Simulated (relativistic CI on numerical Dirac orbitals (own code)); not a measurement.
# Fm⁹⁹⁺: sensitivity of the levels to the model

Base calculation: Dirac-Coulomb-Breit CI, KLI orbitals optimised for each configuration, model QED.

Configuration list: 1s, 2s, 2p, 3s, 3p, 3d, 4s, 4p, 4d, 4f, 5s, 5p, 5d, 5f, 5g, 6s, 6p, 6d. Levels of other configurations are missing.

The lowest level and the first level of each name with at least 55 % of one term (blank where a level has no safe partner in the second run):

```
     Level  Base (eV)  Shift (eV)
 1s 2S_1/2          0           0
2p 2P°_1/2     118697        +338
 2s 2S_1/2     118829        +285
2p 2P°_3/2     125593        +340
3p 2P°_1/2     142911        +352
 3s 2S_1/2     142950        +336
 3d 2D_3/2     144965        +357
3p 2P°_3/2     144969        +352
 3d 2D_5/2     145458        +356
4p 2P°_1/2     151069        +355
 4s 2S_1/2     151084        +349
 4d 2D_3/2     151921        +357
4p 2P°_3/2     151923        +355
4f 2F°_5/2     152131        +357
```

Problem. One thing was changed in a second run, which moved the levels as shown. Which?
A. non-relativistic limit
B. Breit term removed
C. configuration mixing switched off
D. QED terms removed

Solution. D. QED terms removed. QED shifts follow the density of s (and p1/2) electrons at the nucleus, so configurations move by their count of such electrons; where none moves, the smaller shifts of p3/2 electrons and of j = l + 1/2 against j = l − 1/2 set the pattern.

Of two timed runs behind this, the shorter took 0.28 s of wall time and the longer 1.8 s, on one thread (processor not recorded).
